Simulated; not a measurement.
The numbers below are computed, except where a source is named.
Species: V+. Configuration: [Ar] 3d4. Code: a radial shooting solver on a logarithmic mesh with Libxc functionals. Model: non-relativistic Kohn-Sham, PBE, spin-polarised, spherical densities, point nucleus; open shells are filled with parallel spins first.

Radial electron density D(r) = 4 pi r^2 rho(r):

r (bohr),D(r) (e/bohr),spin D(r)
0.002183,0.4429,-0.0000429
0.00282,0.7178,-0.0000694
0.003613,1.136,-0.000110
0.004668,1.806,-0.000175
0.006029,2.831,-0.000274
0.007726,4.300,-0.000416
0.009981,6.469,-0.000626
0.01289,9.445,-0.000915
0.01652,13.14,-0.00128
0.02134,17.59,-0.00172
0.02757,22.14,-0.00221
0.03561,25.76,-0.00272
0.04563,27.27,-0.00326
0.05895,26.13,-0.00406
0.07614,23.08,-0.00530
0.09758,20.77,-0.00614
0.126,21.79,-0.00150
0.1628,26.19,0.0250
0.2086,29.50,0.105
0.2695,26.81,0.297
0.3482,18.24,0.653
0.4461,10.81,1.17
0.5763,9.353,1.80
0.7444,11.50,2.33
0.954,11.30,2.48
1.232,7.728,2.20
1.592,3.838,1.62
2.04,1.608,1.02
2.635,0.6104,0.522
3.404,0.2147,0.208
4.362,0.06248,0.0622
5.634,0.01141,0.0114

D(r) has 3 maxima, at r = 0.0467, 0.217, 0.833 bohr, and minima at 0.104, 0.536 bohr, inside which lie 2.13, 10.53 electrons.

Run time: the calculation behind this took 0.12 s of wall time on one thread (processor not recorded).
